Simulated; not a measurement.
Program: an electronic-structure code. Geometries: PBE0-D4/def2-TZVP. ΔE: electronic, gas phase. CCSD(T)/CBS adds triple-zeta CCSD(T) − MP2 to the extrapolated MP2 energy (def2 sets, frozen cores). This one scheme is used for every species. DFT in def2-TZVPP. B3LYP here is the variant with VWN-RPA as its local correlation; programs differ in this. Each species was taken in one conformer, which may not be the lowest.

Reaction (substitution at a C–Si bond): `BC(F)C[SiH3]` + HCl → `BC(F)CCl` + SiH₄

CCSD(T)/CBS gives +0.62 eV.

Q: Another level gave +0.61 eV. Which?
A. ωB97X-V/def2-TZVPP
B. B3LYP/def2-TZVPP
C. CCSD/def2-TZVPP
D. MP2/def2-TZVPP

A: C. CCSD/def2-TZVPP 0.61, ωB97X-V 0.56, MP2/def2-TZVPP 0.67, B3LYP 0.51 eV.

Largest T1 diagnostic among the species: 0.012.

The D4 term adds +0.05 eV with B3LYP and +0.03 eV with PBE0; it sums over pairs of atoms, weighted by their polarisabilities, and B3LYP, whose exchange is more repulsive, gets the larger term. In def2-TZVPP, CCSD(T) changes the Hartree–Fock value by +0.22 eV (the triples alone add +0.02 eV) and MP2 changes it by +0.25 eV. Leaving LDA and LC-ωPBE aside and taking each functional with its dispersion term where it has one, the values, not all of them listed here, spread over 0.08 eV, from BLYP-D4 to r2SCAN0-D4. LDA lies +0.10 eV from PBE without D4.

CCSD(T)/CBS has its own doubt, a few kJ/mol and more with outer-core shells, so smaller differences from it don't rank the levels.

Wall times of runs on species here (2 to 13 atoms): BLYP-D4/def2-TZVPP single point (4 runs), 0.2 to 4.7 s each; PBE0-D4/def2-TZVPP single point (4 runs), 0.2 to 6.5 s each; PBE0-D4/def2-TZVP relaxation (4 runs), 0.65 to 96 s each; CCSD(T)/def2-TZVPP single point (4 runs), 0.25 s to 6.1 min each. They ran on 2 to 4 threads of Arm Neoverse V1 (where recorded). Some hosts were shared, and the program was a development build.
